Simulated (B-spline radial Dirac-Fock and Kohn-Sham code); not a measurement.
## Th²⁺: M4-N45N45 lines in intermediate coupling

System: the Th²⁺ ion, [Rn] 5f1 6d1, inside a Watson sphere of charge -2 and radius 3 Å (a model of the Madelung potential; inside it an electron's potential energy is raised by 9.6 eV).

Method: relaxed Dirac-Fock hole states (ΔSCF) with Breit and QED corrections and a finite nucleus. Computed with a radial finite-basis atomic code. The two-hole levels come from diagonalising the Coulomb interaction among the jj configurations; intensities are independent-particle Coulomb rates. Kinetic energies are from the vacuum level. Correlation energy is missing from these numbers. Open outer shells are spectators and are not coupled to the holes.

```csv
kinetic energy (eV),J,leading jj holes (weight),leading LS term (weight),intensity (%)
2000.2,0,N4N4 (0.99),¹S0 (0.50),8.4
2011.8,2,N4N4 (0.99),³F2 (0.61),25.6
2044.7,4,N4N5 (0.99),¹G4 (0.86),29.0
2045.5,1,N4N5 (1.00),³P1 (1.00),8.9
2047.5,2,N4N5 (0.99),³P2 (0.51),13.2
2052.0,3,N4N5 (1.00),³F3 (1.00),14.4
2075.2,0,N5N5 (0.99),³P0 (0.50),0.0
2084.5,2,N5N5 (1.00),¹D2 (0.49),0.4
2088.6,4,N5N5 (0.99),³F4 (0.86),0.1
```

The strongest line, by its leading LS label ¹G4, lies at 2044.7 eV. The mean weight of the leading component is 0.99 in jj and 0.70 in LS coupling, so jj labels describe these levels better.
